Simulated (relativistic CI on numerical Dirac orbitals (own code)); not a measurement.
# Electric-dipole transitions in Bk18+

Calculated at this level of theory: Dirac-Coulomb-Breit CI, separate exchange-only KLI orbitals for each configuration, model QED, unscaled Slater integrals (own radial code, finite nucleus).

Configuration list (outside the closed core [Kr] 4d10 4f14 5s2): 5p⁶5d¹⁰6s, 5p⁶5d¹⁰5f, 5p⁶5d¹⁰6p, 5p⁶5d¹⁰6d, 5p⁶5d⁹6s5f, 5p⁶5d¹⁰6f, 5p⁶5d⁹6s², 5p⁶5d¹⁰6g, 5p⁶5d¹⁰7s, 5p⁶5d¹⁰5g, 5p⁶5d⁹6s5g, 5p⁶5d⁹6s6p, 5p⁶5d¹⁰7p, 5p⁵5d¹⁰6s5f, 5p⁶5d¹⁰7d, 5p⁶5d¹⁰8s, 5p⁶5d⁹6s6d, 5p⁶5d¹⁰8p, 5p⁵5d¹⁰6s5g. Double excitations out of closed p, d and f shells are left out; levels of such configurations are missing from the list, as are those of other unlisted configurations, and high levels can miss mixing partners.

| λ vac (Å) | Lower | Upper | A (s⁻¹) | log gf | S velocity/length |
| --- | --- | --- | --- | --- | --- |
| 70.427 | 5p⁶5d¹⁰6s ²S1/2 [1] | 5p⁶5d⁹6s5f ²P°3/2 [72] | 6.20e+12 | 1.27 | 0.58 |
| 71.096 | 5p⁶5d¹⁰6s ²S1/2 [1] | 5p⁶5d⁹6s5f ²P°1/2 [70] | 7.14e+12 | 1.03 | 0.58 |
| 74.427 | 5p⁶5d¹⁰6s ²S1/2 [1] | 5p⁶5d¹⁰7p ²P°3/2 [66] | 1.52e+12 | 0.70 | 0.65 |
| 100.99 | 5p⁶5d⁹6s5f ²H°9/2 [15] | 5p⁶5d⁹6s5g ²I11/2 [132] | 5.89e+11 | 1.03 | 0.98 |
| 101.29 | 5p⁶5d⁹6s5f ⁴H°11/2 [14] | 5p⁶5d⁹6s5g ⁴I13/2 [127] | 5.48e+11 | 1.07 | 0.98 |
| 102.54 | 5p⁶5d⁹6s5f ²H°11/2 [23] | 5p⁶5d⁹6s5g ²I13/2 [133] | 5.29e+11 | 1.07 | 0.98 |
| 102.58 | 5p⁶5d⁹6s5f ⁴H°13/2 [16] | 5p⁶5d⁹6s5g ⁴I15/2 [126] | 6.33e+11 | 1.20 | 0.97 |
| 102.66 | 5p⁶5d¹⁰5f ²F°5/2 [2] | 5p⁶5d¹⁰5g ²G7/2 [43] | 6.20e+11 | 0.89 | 0.91 |
| 103.07 | 5p⁶5d⁹6s5f ²H°11/2 [46] | 5p⁶5d⁹6s5g ²I13/2 [151] | 6.36e+11 | 1.15 | 0.95 |
| 103.44 | 5p⁶5d⁹6s5f ²G°9/2 [30] | 5p⁶5d⁹6s5g ²H11/2 [142] | 4.95e+11 | 0.98 | 0.95 |
| 103.45 | 5p⁶5d⁹6s5f ⁴G°11/2 [26] | 5p⁶5d⁹6s5g ⁴H13/2 [136] | 5.44e+11 | 1.09 | 0.94 |
| 104.77 | 5p⁶5d¹⁰5f ²F°7/2 [3] | 5p⁶5d¹⁰5g ²G9/2 [42] | 6.18e+11 | 1.01 | 0.91 |
| 172.90 | 5p⁶5d¹⁰6p ²P°1/2 [4] | 5p⁶5d¹⁰6d ²D3/2 [6] | 1.70e+11 | 0.48 | 0.95 |
| 206.94 | 5p⁶5d⁹6s² ²D3/2 [9] | 5p⁶5d⁹6s6p ²D°3/2 [78] | 1.47e+11 | 0.58 | 0.84 |
| 207.07 | 5p⁶5d⁹6s² ²D5/2 [8] | 5p⁶5d⁹6s6p ²D°5/2 [69] | 1.41e+11 | 0.73 | 0.84 |
| 210.76 | 5p⁶5d⁹6s² ²D3/2 [9] | 5p⁶5d⁹6s6p ²F°5/2 [77] | 1.36e+11 | 0.73 | 0.85 |
| 211.85 | 5p⁶5d⁹6s² ²D5/2 [8] | 5p⁶5d⁹6s6p ²F°7/2 [68] | 1.35e+11 | 0.86 | 0.85 |
| 215.93 | 5p⁶5d¹⁰6d ²D3/2 [6] | 5p⁶5d¹⁰6f ²F°5/2 [59] | 1.49e+11 | 0.80 | 0.95 |
| 229.50 | 5p⁶5d¹⁰6d ²D5/2 [7] | 5p⁶5d¹⁰6f ²F°7/2 [60] | 1.39e+11 | 0.94 | 0.95 |
| 248.71 | 5p⁶5d¹⁰6p ²P°3/2 [5] | 5p⁶5d¹⁰6d ²D5/2 [7] | 8.44e+10 | 0.67 | 0.94 |

Terms are leading LS components. Brackets give the number of a level in order of energy, since labels repeat. The list gives strong lines, with weight on those to low levels, among the lowest 183 of 207 levels, so that lines to higher ones, which can be the strongest, are missing. Levels whose partners in the same complex of configurations lie outside the list can be far off, and so can their lines. Rates are taken at the computed energies, electric ones in the length gauge. A velocity-to-length ratio far from 1 marks an uncertain rate.

At this charge transitions that keep the count of f electrons are usually good to a few per cent. Levels that differ in their count of f electrons can be misplaced by several ten thousand cm⁻¹, since the correlation energy of f electrons is missing or only estimated; rates across such gaps can be off by orders of magnitude.

LS names give the leading component of a level, which can be under half, so a name can repeat, a term be missing and a line seem to break the LS rules.

Cost: the run behind this took 1.7 s (wall time) on one thread of Arm Neoverse V2. The host was shared, so the time is rough.
